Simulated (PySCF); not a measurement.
Br$_{3}$Ge, charge +1, singlet, geometry from GFN2-xTB (a state made from the parent by changing its charge). Base run: HF/STO-3G in PySCF.

PySCF was given this input:
```python
from pyscf import gto, scf

mol = gto.M(
    atom='''
Br    2.15381486   -0.76656861    0.03488864
Ge    0.00000000    0.00000000    0.00000000
Br   -1.74104207   -1.48206826   -0.00304627
Br   -0.41277279    2.24863687   -0.03184237
''',
    basis='sto-3g',
    charge=1,
    verbose=4,
    symmetry=True,
)

mf = scf.RHF(mol)
mf.kernel()
mf.analyze()
```

Variants of this job, named by their change:

```csv
change,ΔE vs base (mEh),point group used,SCF cycles,outcome
base,0.000,C2v,8,converged
irrep_nelec = A1:58 A2:14 B1:38 B2:26,505.8,C2v,8,converged
symmetry = off,0.000,C1,8,converged
symmetry_subgroup = C2,0.000,C2,8,converged
irrep_nelec = A1:58 A2:14 B1:42 B2:22,929.1,C2v,11,converged
symmetry_subgroup = Cs,0.000,Cs,8,converged
irrep_nelec = A1:58 A2:16 B1:38 B2:24,-,-,-,input refused
irrep_nelec = A1:58 A2:12 B1:40 B2:26,534.6,C2v,9,converged
```

- irrep_nelec = A1:58 A2:16 B1:38 B2:24: ended with `ValueError: More electrons than orbitals for irrep A2 nelec = 8 + 8, norb = 7`
